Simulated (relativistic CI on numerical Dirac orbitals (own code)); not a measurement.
# Forbidden lines of Ac¹⁵⁺

These numbers are calculated, not measured: Dirac-Coulomb-Breit CI, separate exchange-only KLI orbitals for each configuration, model QED, unscaled Slater integrals (own radial code, finite nucleus).

Configuration list (outside the closed core [Kr] 4d10 4f14): 5s²5p⁶5d⁶, 5s²5p⁶5d⁵5f, 5s²5p⁵5d⁷, 5s²5p⁶5d⁵6s, 5s²5p⁴5d⁸, 5s²5p⁶5d⁵6p, 5s²5p⁶5d⁵5g, 5s²5p⁶5d⁴6s², 5s5p⁶5d⁷, 5s²5p⁶5d⁴5f6s, 5s²5p⁶5d⁵6d, 5p⁶5d⁸, 5s²5p⁶5d⁵7s, 5s5p⁶5d⁵6s², 5s5p⁶5d⁶6s, 5p⁶5d⁷6s. Levels of other configurations are missing.

| λ vac (nm) | Lower | Upper | Type | A (s⁻¹) | gf | Branching (%) |
| --- | --- | --- | --- | --- | --- | --- |
| 86.210 | 5s²5p⁶5d⁶ ⁵D4 [1] | 5s²5p⁶5d⁶ ³F4 [18] | M1 | 2.44e+02 | 2.45e-07 | 3.7 |
| 98.682 | 5s²5p⁶5d⁶ ⁵D4 [1] | 5s²5p⁶5d⁶ ³F3 [15] | M1 | 6.18e+02 | 6.31e-07 | 46.8 |
| 110.10 | 5s²5p⁶5d⁶ ³P2 [2] | 5s²5p⁶5d⁶ ³F3 [15] | M1 | 5.96e+02 | 7.58e-07 | 45.1 |
| 117.40 | 5s²5p⁶5d⁶ ⁵D1 [5] | 5s²5p⁶5d⁶ ³P1 [23] | M1 | 1.81e+03 | 1.13e-06 | 38.6 |
| 123.92 | 5s²5p⁶5d⁶ ³P2 [2] | 5s²5p⁶5d⁶ ³D2 [11] | M1 | 2.78e+02 | 3.21e-07 | 13.6 |
| 128.35 | 5s²5p⁶5d⁶ ⁵D4 [6] | 5s²5p⁶5d⁶ ³G3 [21] | M1 | 5.48e+02 | 9.48e-07 | 14.3 |
| 131.21 | 5s²5p⁶5d⁶ ⁵D3 [4] | 5s²5p⁶5d⁶ ³D3 [19] | M1 | 2.67e+03 | 4.83e-06 | 45.9 |
| 132.25 | 5s²5p⁶5d⁶ ⁵D4 [1] | 5s²5p⁶5d⁶ ³G3 [10] | M1 | 1.45e+03 | 2.67e-06 | 73.9 |
| 145.96 | 5s²5p⁶5d⁶ ⁵D4 [6] | 5s²5p⁶5d⁶ ³D3 [19] | M1 | 2.05e+03 | 4.59e-06 | 35.2 |
| 150.22 | 5s²5p⁶5d⁶ ⁵D4 [1] | 5s²5p⁶5d⁶ ³G5 [7] | M1 | 6.49e+02 | 2.42e-06 | 95.8 |
| 152.31 | 5s²5p⁶5d⁶ ³G5 [7] | 5s²5p⁶5d⁶ ¹I6 [22] | M1 | 7.21e+02 | 3.26e-06 | 30.6 |
| 153.60 | 5s²5p⁶5d⁶ ³P2 [2] | 5s²5p⁶5d⁶ ³G3 [10] | M1 | 3.15e+02 | 7.79e-07 | 16.0 |
| 156.97 | 5s²5p⁶5d⁶ ³H6 [8] | 5s²5p⁶5d⁶ ¹I6 [22] | M1 | 1.63e+03 | 7.82e-06 | 69.1 |
| 157.65 | 5s²5p⁶5d⁶ ⁵D4 [6] | 5s²5p⁶5d⁶ ³F4 [18] | M1 | 5.10e+03 | 1.71e-05 | 77.4 |
| 159.22 | 5s²5p⁶5d⁶ ³P2 [2] | 5s²5p⁶5d⁶ ³F2 [9] | M1 | 2.22e+03 | 4.22e-06 | 97.0 |
| 162.29 | 5s²5p⁶5d⁶ ³P0 [3] | 5s²5p⁶5d⁶ ³P1 [13] | M1 | 1.25e+03 | 1.48e-06 | 68.0 |
| 168.84 | 5s²5p⁶5d⁶ ⁵D3 [4] | 5s²5p⁶5d⁶ ³P2 [16] | M1 | 4.51e+03 | 9.65e-06 | 73.0 |
| 174.95 | 5s²5p⁶5d⁶ ³F2 [9] | 5s²5p⁶5d⁶ ³G3 [21] | M1 | 1.00e+03 | 3.22e-06 | 26.2 |
| 175.54 | 5s²5p⁶5d⁶ ³G5 [7] | 5s²5p⁶5d⁶ ³H5 [20] | M1 | 1.00e+03 | 5.08e-06 | 30.5 |
| 175.85 | 5s²5p⁶5d⁶ ⁵D1 [5] | 5s²5p⁶5d⁶ ⁵D0 [17] | M1 | 8.02e+03 | 3.72e-06 | 99.7 |
| 181.77 | 5s²5p⁶5d⁶ ³H6 [8] | 5s²5p⁶5d⁶ ³H5 [20] | M1 | 1.88e+03 | 1.02e-05 | 57.3 |
| 182.27 | 5s²5p⁶5d⁶ ³G3 [10] | 5s²5p⁶5d⁶ ³G3 [21] | M1 | 1.62e+03 | 5.65e-06 | 42.4 |
| 189.47 | 5s²5p⁶5d⁶ ⁵D1 [5] | 5s²5p⁶5d⁶ ³P2 [16] | M1 | 1.28e+03 | 3.45e-06 | 20.7 |
| 190.24 | 5s²5p⁶5d⁶ ⁵D4 [1] | 5s²5p⁶5d⁶ ⁵D4 [6] | M1 | 2.95e+03 | 1.44e-05 | 99.9 |
| 202.31 | 5s²5p⁶5d⁶ ³G5 [7] | 5s²5p⁶5d⁶ ³F4 [18] | M1 | 9.66e+02 | 5.33e-06 | 14.7 |
| 209.39 | 5s²5p⁶5d⁶ ³F2 [9] | 5s²5p⁶5d⁶ ³D3 [19] | M1 | 7.20e+02 | 3.31e-06 | 12.4 |
| 215.75 | 5s²5p⁶5d⁶ ⁵D3 [4] | 5s²5p⁶5d⁶ ³D2 [11] | M1 | 1.47e+03 | 5.11e-06 | 71.6 |
| 222.92 | 5s²5p⁶5d⁶ ⁵D4 [1] | 5s²5p⁶5d⁶ ⁵D3 [4] | M1 | 2.11e+03 | 1.10e-05 | 80.7 |
| 245.10 | 5s²5p⁶5d⁶ ³P2 [2] | 5s²5p⁶5d⁶ ⁵D1 [5] | M1 | 2.45e+03 | 6.62e-06 | 94.9 |
| 291.12 | 5s²5p⁶5d⁶ ³P2 [2] | 5s²5p⁶5d⁶ ⁵D3 [4] | M1 | 5.01e+02 | 4.46e-06 | 19.2 |

Terms are leading LS components. Brackets give the number of a level in order of energy, since labels repeat. The list gives strong lines, with weight on those to low levels, among the lowest 200 of 2842 levels, so that lines to higher ones, which can be the strongest, are missing. Levels whose partners in the same complex of configurations lie outside the list can be far off, and so can their lines. Rates are taken at the computed energies, electric ones in the length gauge.

At this charge energies of transitions that change n are usually good to better than 1 %, and those within a shell (Δn = 0) to a few per cent. Terms inside the open d or f shell come out 10 to 20 % too wide with unscaled integrals. Levels and lines within the n = 5 or 6 shells can be off by up to 10 % or somewhat more, and those that change n by about 2 %, since core polarisation is missing.

LS names give the leading component of a level, which can be under half, so a name can repeat, a term be missing and a line seem to break the LS rules.

Time and hardware: the calculation behind this needed 4.1 s of wall time on one thread (processor not recorded).
